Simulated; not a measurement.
Input (RPA@PBE/def2-QZVPP):
A basis named .json is the Basis Set Exchange file of that set.

Input:
```yaml
crystal:
  periodic: [false, false, false]
  atoms:
    - {symbol: Si, position_ang: [-1.57618248, -0.02765166, 0.53235007]}
    - {symbol: Ge, position_ang: [0.64526017, 0.05102917, -0.21223446]}
    - {symbol: H, position_ang: [-1.72713899, -1.41593366, -0.07183293]}
    - {symbol: H, position_ang: [1.60070679, -1.13683560, -0.49696948]}
    - {symbol: H, position_ang: [1.54466141, 1.30695885, -0.09259570]}
basis:
  gaussian:
    orbitals: def2-QZVPP.json
hamiltonian:
  xc: pbe
magnetization: {spin_polarized: true, initial_magnetization: 1}
correlation: {method: rpa, electrons: outside_noble_gas}
```

Output:

```
Functional definition: PBE
integrals: 0.70 GiB planned
1536 factors; integrals over basis functions are off by at most 9.9e-4 eV
mean field: 1.35 GiB planned
mean field evaluation 1: about -64429.9423 eV, gradient 1.9e1 eV
mean field evaluation 2: about -64429.9360 eV, gradient 1.9e1 eV
mean field evaluation 4: about -64430.9629 eV, gradient 7.3e0 eV
mean field evaluation 8: about -64431.3814 eV, gradient 5.0e-1 eV
mean field evaluation 16: about -64431.3836 eV, gradient 4.3e-3 eV
mean field evaluation 32: about -64431.3698 eV, gradient 4.2e-1 eV
mean field -64431.38360004 eV, -2367.8096741410 hartree, gradient 8.6e-6 eV, S^2 0.763439; 4 other end points of the search recorded, 0 dependent functions left out
19 core orbitals not correlated
reference -64381.34455111 eV, -2365.9707730106 hartree; 6, 5 occupied and 224, 225 virtual orbitals, 1536 factors
Total energy: -64394.10513500 eV, -2366.4397158191 hartree
```
